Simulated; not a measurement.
Reactions of `[CH3][V](=[NH])([F])[F]`.

Computed with an electronic-structure code on PBE0-D4/def2-TZVP structures; ΔE is electronic, products minus reactants. CCSD(T)/CBS is the MP2 limit (def2-TZVPP, def2-QZVPP) plus CCSD(T) − MP2 in def2-TZVPP, frozen cores. This one scheme is used for every species. DFT in def2-TZVPP. For Ge, V outer-core shells are correlated without core-valence functions, which leaves a few kJ/mol of doubt a bond. Scalar relativity is left out up to krypton. One conformer a species, not always the lowest.

```json
{"reaction": "`[CH3][V](=[NH])([F])[F]` + H₂O → `[CH3][V](=[NH])([OH])[F]` + H–F", "ωB97M-V (kJ/mol)": "47", "CCSD(T)/CBS(def2) (kJ/mol)": "40"}
{"reaction": "`[CH3][V](=[NH])([F])[F]` + `F[SiH](Cl)[GeH3]` → `[NH]=[V]([F])([F])[Cl]` + `C[SiH](F)[GeH3]`", "ωB97M-V (kJ/mol)": "-29", "CCSD(T)/CBS(def2) (kJ/mol)": "-30"}
{"reaction": "`[CH3][V](=[NH])([F])[F]` + HCl → `[CH3][V](=[NH])([F])[Cl]` + H–F", "ωB97M-V (kJ/mol)": "9", "CCSD(T)/CBS(def2) (kJ/mol)": "-4"}
{"reaction": "`[CH3][V](=[NH])([F])[F]` + HCl → `[NH]=[V]([F])([F])[Cl]` + CH₄", "ωB97M-V (kJ/mol)": "-133", "CCSD(T)/CBS(def2) (kJ/mol)": "-132"}
{"reaction": "`[CH3][V](=[NH])([F])[F]` + H–F → `[NH]=[V]([F])([F])[F]` + CH₄", "ωB97M-V (kJ/mol)": "-142", "CCSD(T)/CBS(def2) (kJ/mol)": "-129"}
{"reaction": "`[CH3][V](=[NH])([F])[F]` + NH₃ → `[NH]=[V]([NH2])([F])[F]` + CH₄", "ωB97M-V (kJ/mol)": "-87", "CCSD(T)/CBS(def2) (kJ/mol)": "-88"}
```

Largest T1 diagnostic: 0.031, for `[CH3][V](=[NH])([OH])[F]`, so its coupled-cluster energy is less sure.

Wall times of runs on species here (2 to 11 atoms): CCSD(T)/def2-QZVPP single point (5 runs), 0.75 to 10 s each on 2 threads; CCSD(T)/def2-TZVPP single point (13 runs), 0.25 s to 6 min each on 2 to 4 threads. They ran on various AMD EPYC, Arm Neoverse and Intel Xeon processors (where recorded). Some hosts were shared, so the times are rough. The program was a development build.
